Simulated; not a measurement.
All-electron atom: Tl II in [Hg] (the NIST ground configuration).

Method: Dirac Kohn-Sham, PBE, spin-unpolarised, spherical densities, finite nucleus; Fermi nuclear charge, rms radius 5.4759 fm; computed with a radial shooting solver on a logarithmic mesh with Libxc functionals.

Energy parts (hartree):
| part | energy |
|---|---|
| total | -20283.3473 |
| kinetic | 23482.7229 |
| electron-nucleus | -51214.5736 |
| Hartree | 7830.1830 |
| exchange-correlation | -381.6796 |

Orbitals (lengths in bohr, moments of r in powers of bohr; r(max) is where P^2 peaks):
[
 {"orbital": "1s1/2", "occ.": "2", "eigenvalue (hartree)": "-3139.863", "<1/r>": "99.36", "<r^4>": "3.762e-07", "r(max)": "0.01003", "small-component weight": "9.51e-02"},
 {"orbital": "2s1/2", "occ.": "2", "eigenvalue (hartree)": "-558.8346", "<1/r>": "24.52", "<r^4>": "0.00005419", "r(max)": "0.05837", "small-component weight": "2.19e-02"},
 {"orbital": "2p1/2", "occ.": "2", "eigenvalue (hartree)": "-536.6389", "<1/r>": "24.49", "<r^4>": "0.00003201", "r(max)": "0.04279", "small-component weight": "2.20e-02"},
 {"orbital": "2p3/2", "occ.": "4", "eigenvalue (hartree)": "-460.7362", "<1/r>": "19.69", "<r^4>": "0.00005093", "r(max)": "0.05039", "small-component weight": "1.94e-02"},
 {"orbital": "3s1/2", "occ.": "2", "eigenvalue (hartree)": "-133.5787", "<1/r>": "8.998", "<r^4>": "0.001961", "r(max)": "0.1642", "small-component weight": "7.35e-03"},
 {"orbital": "3p1/2", "occ.": "2", "eigenvalue (hartree)": "-123.5230", "<1/r>": "8.912", "<r^4>": "0.001701", "r(max)": "0.1530", "small-component weight": "7.30e-03"},
 {"orbital": "3p3/2", "occ.": "4", "eigenvalue (hartree)": "-106.6489", "<1/r>": "7.658", "<r^4>": "0.002394", "r(max)": "0.1684", "small-component weight": "6.55e-03"},
 {"orbital": "3d3/2", "occ.": "4", "eigenvalue (hartree)": "-89.98355", "<1/r>": "7.558", "<r^4>": "0.001576", "r(max)": "0.1309", "small-component weight": "6.44e-03"},
 {"orbital": "3d5/2", "occ.": "6", "eigenvalue (hartree)": "-86.37956", "<1/r>": "7.276", "<r^4>": "0.001745", "r(max)": "0.1351", "small-component weight": "6.24e-03"},
 {"orbital": "4s1/2", "occ.": "2", "eigenvalue (hartree)": "-30.01813", "<1/r>": "3.817", "<r^4>": "0.04332", "r(max)": "0.3695", "small-component weight": "2.52e-03"},
 {"orbital": "4p1/2", "occ.": "2", "eigenvalue (hartree)": "-25.67677", "<1/r>": "3.708", "<r^4>": "0.04586", "r(max)": "0.3672", "small-component weight": "2.42e-03"},
 {"orbital": "4p3/2", "occ.": "4", "eigenvalue (hartree)": "-21.57455", "<1/r>": "3.274", "<r^4>": "0.06371", "r(max)": "0.3985", "small-component weight": "2.13e-03"},
 {"orbital": "4d3/2", "occ.": "4", "eigenvalue (hartree)": "-14.47232", "<1/r>": "3.075", "<r^4>": "0.07444", "r(max)": "0.3903", "small-component weight": "1.93e-03"},
 {"orbital": "4d5/2", "occ.": "6", "eigenvalue (hartree)": "-13.70687", "<1/r>": "2.976", "<r^4>": "0.08214", "r(max)": "0.3998", "small-component weight": "1.86e-03"},
 {"orbital": "5s1/2", "occ.": "2", "eigenvalue (hartree)": "-5.06520", "<1/r>": "1.570", "<r^4>": "1.081", "r(max)": "0.8091", "small-component weight": "6.61e-04"},
 {"orbital": "4f5/2", "occ.": "6", "eigenvalue (hartree)": "-4.53994", "<1/r>": "2.625", "<r^4>": "0.1337", "r(max)": "0.3558", "small-component weight": "1.49e-03"},
 {"orbital": "4f7/2", "occ.": "8", "eigenvalue (hartree)": "-4.37093", "<1/r>": "2.587", "<r^4>": "0.1415", "r(max)": "0.3603", "small-component weight": "1.46e-03"},
 {"orbital": "5p1/2", "occ.": "2", "eigenvalue (hartree)": "-3.60785", "<1/r>": "1.446", "<r^4>": "1.498", "r(max)": "0.8504", "small-component weight": "5.74e-04"},
 {"orbital": "5p3/2", "occ.": "4", "eigenvalue (hartree)": "-2.86550", "<1/r>": "1.285", "<r^4>": "2.219", "r(max)": "0.9285", "small-component weight": "4.83e-04"},
 {"orbital": "5d3/2", "occ.": "4", "eigenvalue (hartree)": "-0.88561", "<1/r>": "0.9758", "<r^4>": "8.176", "r(max)": "1.096", "small-component weight": "2.89e-04"},
 {"orbital": "5d5/2", "occ.": "6", "eigenvalue (hartree)": "-0.80448", "<1/r>": "0.9359", "<r^4>": "9.736", "r(max)": "1.131", "small-component weight": "2.68e-04"},
 {"orbital": "6s1/2", "occ.": "2", "eigenvalue (hartree)": "-0.59908", "<1/r>": "0.5349", "<r^4>": "64.97", "r(max)": "2.049", "small-component weight": "9.08e-05"},
 {"orbital": "6p1/2", "occ.": "0", "eigenvalue (hartree)": "-0.34104", "<1/r>": "0.4206", "<r^4>": "173.7", "r(max)": "2.480", "small-component weight": "5.45e-05"},
 {"orbital": "6p3/2", "occ.": "0", "eigenvalue (hartree)": "-0.28784", "<1/r>": "0.3708", "<r^4>": "270.7", "r(max)": "2.796", "small-component weight": "4.25e-05"}
]

The highest occupied level is 6s1/2 at -16.302 eV. For comparison, the ionisation energy in NIST's Atomic Spectra Database is 20.428 eV (measured). In exact Kohn-Sham theory the highest level is minus the ionisation energy, but local and semilocal functionals leave it too shallow, through self-interaction and a potential that decays too fast; potentials with the right tail come closer. Summed over all electrons, <r^2> = 52.12 bohr^2, which gives a Langevin (diamagnetic) susceptibility term of -41.3 x 10^-6 cm^3/mol.

The run behind this took 0.19 s of wall time on one thread (processor not recorded).
